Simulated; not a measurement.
**Nudged elastic band run: F$_{3}$H$_{3}$OSi**

The input (input.yaml):

```yaml
crystal:
  periodic: [false, false, false]
  atoms:
    - { symbol: Si, position_ang: [0.254294, 0.020908, 0.029782] }
    - { symbol: H, position_ang: [0.558922, 0.442082, 1.392527] }
    - { symbol: F, position_ang: [1.64693, 0.074412, -0.78598] }
    - { symbol: F, position_ang: [-0.711696, 1.001948, -0.81638] }
    - { symbol: F, position_ang: [-0.223268, -1.512818, -0.14589] }
    - { symbol: O, position_ang: [-1.988713, -0.087491, 1.241222] }
    - { symbol: H, position_ang: [-2.543615, 0.43544, 0.643357] }
    - { symbol: H, position_ang: [-2.254856, -1.004181, 1.075261] }
basis:
  gaussian: { orbitals: def2-SVP }
hamiltonian:
  xc: b3lyp
neb:
  order_check: false
  images: 7
  f_tol: 0.2
  max_iterations: 60
  final_atoms:
    - { symbol: Si, position_ang: [-0.21874878, -0.23721597, -0.88075811] }
    - { symbol: H, position_ang: [-1.4331304, 0.87921239, 3.50801651] }
    - { symbol: F, position_ang: [1.30480255, -0.46867285, -0.45011237] }
    - { symbol: F, position_ang: [-0.34532534, 1.20819876, -1.53938417] }
    - { symbol: F, position_ang: [-0.56000298, -1.34647939, -1.98328499] }
    - { symbol: O, position_ang: [-1.23981079, -0.30078109, 0.38222633] }
    - { symbol: H, position_ang: [-1.39151349, -1.13557746, 0.84069143] }
    - { symbol: H, position_ang: [-1.37827278, 0.7716156, 2.75650437] }
  initial_path:
    images:
      - { positions_ang: [[0.254294, 0.020908, 0.029782], [0.558922, 0.442082, 1.392527], [1.64693, 0.074412, -0.78598], [-0.711696, 1.001948, -0.81638], [-0.223268, -1.512818, -0.14589], [-1.988713, -0.087491, 1.241222], [-2.543615, 0.43544, 0.643357], [-2.254856, -1.004181, 1.075261]] }
      - { positions_ang: [[0.18733833, 0.00807493, 0.01455046], [0.43516519, 0.3492107, 1.48798907], [1.60061341, 0.03402554, -0.74499592], [-0.72474413, 1.06364883, -0.76262326], [-0.36862887, -1.47000794, -0.22308509], [-1.9575026, -0.05600536, 1.09846574], [-2.51839859, 0.17353587, 0.52219421], [-1.91584475, -0.73218257, 1.24140381]] }
      - { positions_ang: [[0.12038267, -0.00475813, -0.00068108], [0.31140838, 0.25633939, 1.58345113], [1.55429683, -0.00636092, -0.70401185], [-0.73779225, 1.12534966, -0.70886652], [-0.51398974, -1.42719788, -0.30028019], [-1.9262922, -0.02451971, 0.95570947], [-2.49318218, -0.08836827, 0.40103141], [-1.5768335, -0.46018413, 1.40754662]] }
      - { positions_ang: [[0.053427, -0.0175912, -0.01591262], [0.18765157, 0.16346809, 1.6789132], [1.50798024, -0.04674738, -0.66302777], [-0.75084038, 1.18705048, -0.65510978], [-0.65935061, -1.38438782, -0.37747528], [-1.89508181, 0.00696593, 0.81295321], [-2.46796577, -0.3502724, 0.27986862], [-1.23782224, -0.1881857, 1.57368943]] }
      - { positions_ang: [[-0.01352866, -0.03042426, -0.03114415], [0.06389477, 0.07059679, 1.77437526], [1.46166365, -0.08713384, -0.62204369], [-0.76388851, 1.24875131, -0.60135305], [-0.80471149, -1.34157776, -0.45467037], [-1.86387141, 0.03845158, 0.67019695], [-2.44274936, -0.61217654, 0.15870583], [-0.89881099, 0.08381273, 1.73983223]] }
      - { positions_ang: [[-0.06483369, -0.08212219, -0.24354764], [-0.31036152, 0.27275069, 2.20778557], [1.42244838, -0.18251859, -0.57906086], [-0.65924771, 1.23861317, -0.83586083], [-0.74353436, -1.34280317, -0.83682403], [-1.70785625, -0.04635659, 0.59820429], [-2.17994039, -0.74302677, 0.32920223], [-1.01867644, 0.25576345, 1.99400027]] }
      - { positions_ang: [[-0.11613872, -0.13382012, -0.45595113], [-0.68461781, 0.47490459, 2.64119588], [1.3832331, -0.27790334, -0.53607803], [-0.55460692, 1.22847504, -1.07036861], [-0.68235723, -1.34402858, -1.21897768], [-1.5518411, -0.13116476, 0.52621164], [-1.91713142, -0.873877, 0.49969863], [-1.13854189, 0.42771417, 2.2481683]] }
      - { positions_ang: [[-0.16744375, -0.18551804, -0.66835462], [-1.05887411, 0.67705849, 3.0746062], [1.34401783, -0.3732881, -0.4930952], [-0.44996613, 1.2183369, -1.30487639], [-0.62118011, -1.34525398, -1.60113133], [-1.39582594, -0.21597292, 0.45421899], [-1.65432246, -1.00472723, 0.67019503], [-1.25840733, 0.59966488, 2.50233634]] }
      - { positions_ang: [[-0.21874878, -0.23721597, -0.88075811], [-1.4331304, 0.87921239, 3.50801651], [1.30480255, -0.46867285, -0.45011237], [-0.34532534, 1.20819876, -1.53938417], [-0.56000298, -1.34647939, -1.98328499], [-1.23981079, -0.30078109, 0.38222633], [-1.39151349, -1.13557746, 0.84069143], [-1.37827278, 0.7716156, 2.75650437]] }
```

Launched with:

```bash
$ dft run input.yaml --threads 2 --pin off --max-ram 3072MiB --backend cpu --events-out ev --progress --plain --runs-dir out
```

Output, in part (warnings, iteration lines, the closing report on the highest movable image, with atoms numbered from 0):

```
NEB end point (image 0): max|allowed force component| = 1.435e-2 eV/Å (the criterion of neb.relax_end_points is 4.000e-2)
NEB end point (image 8): max|allowed force component| = 6.314e-3 eV/Å (the criterion of neb.relax_end_points is 4.000e-2)
NEB iter   1: max|band force component| = 3.752e1 eV/Å  barrier→ = 5.1342 eV  barrier← = 5.6721 eV  Δτ_max = 0.2000 Å  (223 SCF iters)
NEB iter   2: max|band force component| = 5.769e0 eV/Å  barrier→ = 2.7000 eV  barrier← = 3.2379 eV  Δτ_max = 0.2000 Å  (198 SCF iters)
NEB iter   3: max|band force component| = 3.407e0 eV/Å  barrier→ = 2.0342 eV  barrier← = 2.5721 eV  Δτ_max = 0.2000 Å  (185 SCF iters)
NEB iter   4: max|band force component| = 2.606e0 eV/Å  barrier→ = 1.7395 eV  barrier← = 2.2773 eV  Δτ_max = 0.2000 Å  (191 SCF iters)
NEB iter   5: max|band force component| = 1.672e0 eV/Å  barrier→ = 1.0650 eV  barrier← = 1.6028 eV  Δτ_max = 0.2000 Å  (177 SCF iters)
NEB iter   6: max|band force component| = 1.111e0 eV/Å  barrier→ = 0.9814 eV  barrier← = 1.5192 eV  Δτ_max = 0.1999 Å  (177 SCF iters)
NEB iter   7: max|band force component| = 1.003e0 eV/Å  barrier→ = 0.9345 eV  barrier← = 1.4723 eV  Δτ_max = 0.1331 Å  (174 SCF iters)
NEB iter   8: max|band force component| = 1.432e0 eV/Å  barrier→ = 0.8623 eV  barrier← = 1.4001 eV  CI = image 4  Δτ_max = 0.1943 Å  (169 SCF iters)
NEB iter   9: max|band force component| = 1.995e0 eV/Å  barrier→ = 1.3296 eV  barrier← = 1.8674 eV  CI = image 4  Δτ_max = 0.2000 Å  (169 SCF iters)
NEB iter  10: max|band force component| = 1.031e0 eV/Å  barrier→ = 1.7449 eV  barrier← = 2.2827 eV  CI = image 4  Δτ_max = 0.1979 Å  (172 SCF iters)
NEB iter  11: max|band force component| = 1.680e0 eV/Å  barrier→ = 1.8494 eV  barrier← = 2.3872 eV  CI = image 4  Δτ_max = 0.1004 Å  (171 SCF iters)
NEB iter  12: max|band force component| = 1.256e0 eV/Å  barrier→ = 1.7130 eV  barrier← = 2.2508 eV  CI = image 4  Δτ_max = 0.0893 Å  (171 SCF iters)
NEB iter  13: max|band force component| = 4.118e-1 eV/Å  barrier→ = 1.7244 eV  barrier← = 2.2622 eV  CI = image 4  Δτ_max = 0.0391 Å  (170 SCF iters)
NEB iter  14: max|band force component| = 1.020e-1 eV/Å  barrier→ = 1.7146 eV  barrier← = 2.2525 eV  CI = image 4  Δτ_max = 0.0000 Å  (338 SCF iters)
Total energy: -18117.37945938 eV, -665.8014147313 hartree
Atom 0 at    -0.268878     0.010544    -0.075393 Å, force    -0.043606     0.021854    -0.014050 eV/Å
Atom 1 at     0.098633     0.147269     1.594425 Å, force    -0.033349     0.004082     0.000483 eV/Å
Atom 2 at     1.343568    -0.116006    -0.200935 Å, force     0.044122    -0.023323    -0.023123 eV/Å
Atom 3 at    -0.533610     1.372037    -0.887209 Å, force     0.012066     0.011301     0.036270 eV/Å
Atom 4 at    -0.673844    -1.337298    -0.883587 Å, force     0.024444     0.004020     0.010184 eV/Å
Atom 5 at    -1.853366     0.009414     0.829467 Å, force     0.052247    -0.057970    -0.039051 eV/Å
Atom 6 at    -2.480145    -0.704567     0.618233 Å, force    -0.001526     0.031870     0.082320 eV/Å
Atom 7 at    -0.894359    -0.011092     1.638898 Å, force    -0.054399     0.008167    -0.053033 eV/Å
Dipole moment:    -0.469539    -0.248156     0.490871 e Å
```

The forces met the threshold. The threshold of 0.2 eV/Å is loose, so the images may lie well off the minimum-energy path. Neighbouring images differ by up to 1.7 eV, so the band resolves the path poorly. The order of the stationary point at the top wasn't checked. The orbitals stay closed-shell, which can raise the energy where a bond breaks towards radicals; this wasn't checked here.

Final band (atoms are numbered from 1 in the order of the input):

| image | path coordinate (Å) | energy (kJ/mol) | Si1–H2 (Å) | O6–H8 (Å) | Si1–O6 (Å) |
| --- | --- | --- | --- | --- | --- |
| 0 | 0.00 | 0.0 | 1.46 | 0.97 | 2.55 |
| 1 | 0.83 | 3.7 | 1.46 | 0.97 | 2.53 |
| 2 | 1.66 | 8.1 | 1.46 | 0.97 | 2.51 |
| 3 | 2.49 | 33.3 | 1.48 | 0.97 | 2.16 |
| 4 | 3.33 | 165.4 | 1.72 | 1.26 | 1.82 |
| 5 | 4.43 | 1.8 | 2.57 | 1.94 | 1.64 |
| 6 | 5.54 | -48.5 | 3.59 | 2.53 | 1.63 |
| 7 | 6.65 | -51.6 | 4.32 | 2.62 | 1.63 |
| 8 | 7.75 | -51.9 | 4.69 | 2.61 | 1.63 |

Run time: 2.7 min on 2 threads of Arm Neoverse V1 (shared host), peak memory 0.18 GiB.
